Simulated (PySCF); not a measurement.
Au(NCMe)(OH), C2H4AuNO (singlet state).
Bonds: Au1–N2, Au1–O8, N2–C3, C3–C4. Hydrogens: H5, H6, H7 on C4; H9 on O8.

Computed, not measured: PySCF 2.14.0, PBE0-D3(BJ)/def2-SVP geometry optimisation, gas phase, def2 core potentials past Kr.

Problem. Give the optimised bond lengths and angles.

Solution. 
```tsv
bond	length (pm)
Au1–N2	196.1
Au1–O8	194.0
N2–C3	115.4
C3–C4	144.7
C4–H5, C4–H6, C4–H7	110.0
O8–H9	96.4
```

Bonds in one row agree within 1 pm and their mean is given. A selection of angles:
```tsv
angle	degrees
N2–Au1–O8	176.9
Au1–N2–C3	179.3
N2–C3–C4	179.6
C3–C4–H5	109.8
H5–C4–H6	108.9
Au1–O8–H9	108.9
```

The 5 heavy atoms lie on one line within 0.05 Å.

Point group: near Cs, missed by 0.27 Å at most; the miss may be what the optimiser left on a soft mode. No frequency check.

The PBE0-D3(BJ)/def2-SVP geometry optimisation behind this (9 atoms in its input) needed 24 s (wall time) on one thread of Intel Xeon 6975P-C, with a peak memory of 0.43 GiB. The host was shared with other jobs, which can slow a run.
